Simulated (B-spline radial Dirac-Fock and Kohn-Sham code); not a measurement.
## Magnetic form factor of the 3d shell of Md⁷⁷⁺

System: Md⁷⁷⁺ in the configuration [Ar] 3d6.

Method: Dirac-Fock orbitals of the configuration average with a finite nucleus. Computed with a radial atomic solver. ⟨j_K⟩ is the integral of the 3d radial density with the spherical Bessel function j_K(4πsr), s = sin θ/λ.

```
s (Å⁻¹)    ⟨j0⟩    ⟨j2⟩    ⟨j4⟩
      0  1.0000  0.0000  0.0000
   0.05  0.9997  0.0001  0.0000
    0.1  0.9988  0.0005  0.0000
   0.15  0.9974  0.0010  0.0000
    0.2  0.9954  0.0018  0.0000
   0.25  0.9928  0.0029  0.0000
    0.3  0.9897  0.0041  0.0000
   0.35  0.9860  0.0056  0.0000
    0.4  0.9817  0.0073  0.0000
   0.45  0.9769  0.0092  0.0000
    0.5  0.9716  0.0113  0.0001
    0.6  0.9593  0.0161  0.0001
    0.7  0.9450  0.0217  0.0002
    0.8  0.9288  0.0280  0.0003
    0.9  0.9107  0.0350  0.0005
      1  0.8910  0.0425  0.0008
    1.1  0.8696  0.0506  0.0011
    1.2  0.8469  0.0591  0.0016
    1.4  0.7975  0.0771  0.0028
    1.6  0.7441  0.0960  0.0046
```

Radial moments of the shell: ⟨r²⟩ = 0.01567, ⟨r⁴⟩ = 0.0004118, ⟨r⁶⟩ = 1.632e-05 in powers of bohr.
